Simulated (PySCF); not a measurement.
## Dipole response of Mt⁶⁸⁺ (meitnerium, charge +68)

[Kr] 4d5, high-spin 6S determinant. All numbers are calculated (PySCF 2.14, the spin-free X2C one-electron Hamiltonian (Gaussian nucleus), in an uncontracted even-tempered set (17 s from 12 bohr⁻², ratio 2.5; 14 p from 15 bohr⁻², ratio 2.5; 8 d from 15 bohr⁻², ratio 2.5; 4 f from 67 bohr⁻², ratio 2.7; 3 g from 100 bohr⁻², ratio 2.7)). Coupled (time-dependent) response in atomic units; α is the mean over directions.

| method | mean α (bohr³) | C₆ (like pair) | S(−4) |
| --- | --- | --- | --- |
| UHF | 0.004652 | 0.0005689 | 6.333e-06 |

S(−4) is the Cauchy moment in α(ω) = α(0) + S(−4) ω² + …

α(iu) at UHF:

```csv
u (hartree),α(iu) (bohr³)
0,0.004652
4.00,0.004554
8.00,0.004289
16.0,0.003538
24.0,0.002832
32.0,0.002295
40.0,0.001905
60.0,0.001315
80.0,0.0009954
120,0.0006615
200,0.0003798
```

A single London oscillator, α(iu) = α/(1 + u²/ω²), gives C₆ = (3/4) ω α². Matching the computed C₆ needs ω = 4 × 0.0005689 / (3 × 0.004652²) = 35.1 hartree.

For an ion, C₆ is the dispersion term alone; charge-induced terms of lower order in 1/R come first.

Spin-orbit coupling, which splits the p, d and f shells strongly at this Z, is absent. Spin-orbit coupling is strong in this species (close to jj coupling), so the high-spin LS determinant is a model state, not a physical level.
